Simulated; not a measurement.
Results of a calculation; reference values are marked as such.
All-electron atom: Cu XXIV in [He] 2s1.75 2p2 3s0.25 (fractional occupations, a model configuration). Code: a radial shooting solver on a logarithmic mesh with Libxc functionals. Model: non-relativistic Kohn-Sham, PBE, spin-unpolarised, spherical densities, point nucleus.

Radial electron density D(r) = 4 pi r^2 rho(r):

| r (bohr) | D(r) (e/bohr) |
|---|---|
| 0.00414 | 2.809 |
| 0.00463 | 3.416 |
| 0.005138 | 4.083 |
| 0.005747 | 4.931 |
| 0.006428 | 5.930 |
| 0.007132 | 7.008 |
| 0.007978 | 8.347 |
| 0.008923 | 9.884 |
| 0.009901 | 11.50 |
| 0.01107 | 13.44 |
| 0.01229 | 15.42 |
| 0.01374 | 17.72 |
| 0.01537 | 20.17 |
| 0.01706 | 22.51 |
| 0.01908 | 25.05 |
| 0.02134 | 27.48 |
| 0.02368 | 29.54 |
| 0.02649 | 31.42 |
| 0.02963 | 32.78 |
| 0.03287 | 33.47 |
| 0.03677 | 33.49 |
| 0.0408 | 32.78 |
| 0.04563 | 31.23 |
| 0.05104 | 28.98 |
| 0.05664 | 26.42 |
| 0.06335 | 23.43 |
| 0.07085 | 20.55 |
| 0.07862 | 18.27 |
| 0.08794 | 16.53 |
| 0.09758 | 15.74 |
| 0.1091 | 15.78 |
| 0.1221 | 16.54 |
| 0.1355 | 17.57 |
| 0.1515 | 18.55 |
| 0.1695 | 18.91 |
| 0.188 | 18.39 |
| 0.2103 | 16.78 |
| 0.2352 | 14.24 |
| 0.261 | 11.38 |
| 0.292 | 8.259 |
| 0.324 | 5.705 |
| 0.3624 | 3.598 |
| 0.4053 | 2.212 |
| 0.4497 | 1.451 |
| 0.503 | 0.9905 |
| 0.5626 | 0.7100 |
| 0.6243 | 0.5092 |
| 0.6983 | 0.3247 |
| 0.781 | 0.1798 |
| 0.8667 | 0.08907 |
| 0.9694 | 0.03468 |
| 1.076 | 0.01193 |
| 1.203 | 0.003014 |
| 1.346 | 0.0005879 |

D(r) has 2 maxima, at r = 0.0348, 0.168 bohr, and minima at 0.102 bohr, inside which lie 2.25 electrons.

The run behind this took 0.08 s on one thread of Arm Neoverse N1. The host was shared with other jobs.
